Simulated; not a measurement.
Values are calculated unless marked as measured or tabulated.
Problem. Species: neutral copernicium. Configuration: [Hg] 5f14 6p5 6d10 7s2 7p1 (a chosen configuration; the ground configuration is not known). Level of theory: scalar-relativistic Kohn-Sham, B86b exchange with PBE correlation, spin-polarised, spherical densities, finite nucleus; open shells are filled with parallel spins first (spin-orbit coupling, left out, can overturn this in heavy ions); Fermi nuclear charge, rms radius 6.07 fm (estimated from 0.836 A^(1/3) + 0.57 fm) (a radial shooting solver on a logarithmic mesh with Libxc functionals). Some entries of the table are withheld. Estimate them.

orbital  occ.  eigenvalue (eV)  <1/r> (bohr^-1)  <r> (bohr)
1s up       1        -192168.4            187.1    0.009809
1s down     1        -192168.3            187.1    0.009809
2s up       1        -39119.42            44.18     0.04119
2s down     1        -39119.36            44.18     0.04119
2p up       3        -29396.42            31.38     0.04156
2p down     3        -29396.35            31.38     0.04156
3s up       1        -10482.56            15.73      0.1076
3s down     1        -10482.50            15.73      0.1076
3p up       3        -7888.681            12.28      0.1173
3p down     3        -7888.625            12.28      0.1173
3d up       5        -6312.082            11.04      0.1083
3d down     5        -6312.026            11.04      0.1083
4s up       1        -2992.582            6.875      0.2295
4s down     1        -2992.498            6.875      0.2295
4p up       3        -2153.368            5.582      0.2577
4p down     3        -2153.283            5.582      0.2577
4d up       5        -1553.535            4.990      0.2662
4d down     5        -1553.444            4.990      0.2662
4f up       7        -996.6536            4.629      0.2527
4f down     7        -996.5677            4.629      0.2527
5s up       1        -776.2625            3.255      0.4531
5s down     1        -776.0875            3.254      0.4531
5p up       3        -497.3243            2.658      0.5246
5p down     3        -497.1720            2.658      0.5245
5d up       5        -279.2222            2.269      0.5919
5d down     5        -279.0292            2.270      0.5917
6s up       1        -142.5987            1.481      0.9248
6s down     1        -141.8571            1.483      0.9243
5f up       7         -79.7798            1.831      0.7078
5f down     7         -79.4273            1.834      0.7068
6p up       3         -67.4647            1.139       1.156
6p down     2         -66.6377            1.138       1.158
6d up       5         -12.7865           0.7802       1.662
7s up       1         -12.3606           0.5448       2.345
6d down     5         -12.1881           0.7770       1.667
7s down     1         -11.9205           0.5473       2.333
7p up       1          -2.4188           0.3110         (1)

Solution. 
(1) 7p up <r> (bohr): 4.061

Time and hardware: the run behind this took 0.3 s of wall time on one thread (processor not recorded).
